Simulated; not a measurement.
Gas-phase electronic energies from the program, PBE0-D4/def2-TZVP geometries. CCSD(T)/CBS adds triple-zeta CCSD(T) − MP2 to the extrapolated MP2 energy (def2 sets, frozen cores). DFT in def2-TZVPP. Each species was taken in one conformer, which may not be the lowest.

Consider the formal exchange of groups at the Si–C bond: `B[SiH2][CH2][AlH][CH3]` + `CS[SiH3]` → `B[SiH2]CS[SiH3]` + `[CH3][AlH][CH3]`.

```
                 species  r2SCAN energy (Eh)
`B[SiH2][CH2][AlH][CH3]`          -638.89276
              `CS[SiH3]`          -729.36969
       `B[SiH2]CS[SiH3]`         -1045.44356
       `[CH3][AlH][CH3]`          -322.81051
```

(1) Work out ΔE.

Largest T1 diagnostic among the species: 0.012.

## Answers

(1) ΔE = (-1045.44356) + (-322.81051) − (-638.89276) − (-729.36969) = 0.00838 Eh = +22.0 kJ/mol. CCSD(T)/CBS gives +18.9 kJ/mol.

In def2-TZVPP, CCSD(T) changes the Hartree–Fock value by +10.3 kJ/mol (the triples alone add +1.6 kJ/mol) and MP2 changes it by +11.1 kJ/mol. The D4 term adds +4.3 kJ/mol with B3LYP and +2.2 kJ/mol with PBE0; it sums over pairs of atoms, weighted by their polarisabilities, and B3LYP, whose exchange is more repulsive, gets the larger term.

B3LYP here is the variant with VWN-RPA as its local correlation; programs differ in this.

Wall-clock times of runs on species here (9 to 15 atoms): PBE0-D4/def2-TZVPP single point (4 runs), 1.2 to 5.5 s each; CCSD(T)/def2-TZVPP single point (4 runs), 16 s to 20 min each. They ran on 2 to 4 threads of Arm Neoverse V1 or Arm Neoverse V2 (where recorded). Some hosts were shared with other jobs. The program was a development build.
